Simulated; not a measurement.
Start from `F[SiH2][SiH](F)Br` and change one atom or group to get `C[SiH](F)[SiH2]F`.

PBE0-D4/def2-TZVP geometries, multiplicity 1. Each molecule was computed in one conformer, which needn't be the lowest.

Scalar relativity is left out up to krypton.

```tsv
property	`F[SiH2][SiH](F)Br`
LUMO energy (PBE0/def2-TZVPP) / eV	-1.39
HOMO–LUMO gap (PBE0/def2-TZVPP) / eV	6.89
HOMO–LUMO gap (PBE/def2-TZVPP) / eV	4.81
LUMO energy (B3LYP/def2-TZVPP) / eV	-1.55
HOMO energy (ωB97M-V/def2-TZVPP) / eV	-10.33
size of the dipole moment (ωB97M-V/def2-TZVPP) / D	1.11
```

Task: What does the change do to each property? (Estimate.)

Result: Computed: 
```
                                          property  `C[SiH](F)[SiH2]F`  shift
                LUMO energy (PBE0/def2-TZVPP) / eV               -0.97   0.42
              HOMO–LUMO gap (PBE0/def2-TZVPP) / eV                7.13   0.24
               HOMO–LUMO gap (PBE/def2-TZVPP) / eV                5.01   0.20
               LUMO energy (B3LYP/def2-TZVPP) / eV               -1.16   0.39
             HOMO energy (ωB97M-V/def2-TZVPP) / eV              -10.17   0.16
size of the dipole moment (ωB97M-V/def2-TZVPP) / D                0.97  -0.14
```

With PBE0 the HOMO rises by 0.16 eV and the LUMO rises by 0.42 eV, so the gap widens by about 0.26 eV. PBE moves the HOMO by 0.18 eV and ωB97M-V by 0.16 eV. The zero-point energy changes by 92.4 kJ/mol with +9 modes. Dipoles are sizes alone; their direction can turn.

B3LYP here is the variant with VWN-RPA as its local correlation; programs differ in this.

Spin–orbit coupling is left out; it splits and shifts lone-pair levels of the heavy atoms by tenths of an eV.

Positive LUMOs are unbound, so they and the gaps depend on the basis.

Wall-clock times of runs on species here (8 to 11 atoms): PBE0-D4/def2-TZVPP single point (2 runs), 1.2 to 2.9 s each; B97M-V/def2-TZVPP single point (2 runs), 3 to 9 s each; wB97M-V/def2-TZVPP single point (2 runs), 3.8 to 12 s each; PBE0-D4/def2-TZVP relaxation (2 runs), 9.5 to 21 s each; PBE0-D4/def2-TZVP vibrational analysis (2 runs), 50 s to 2.2 min each. They ran on 4 threads of AMD EPYC 9R45 or Arm Neoverse V1. The hosts were shared, so the times are rough. The program was a development build.
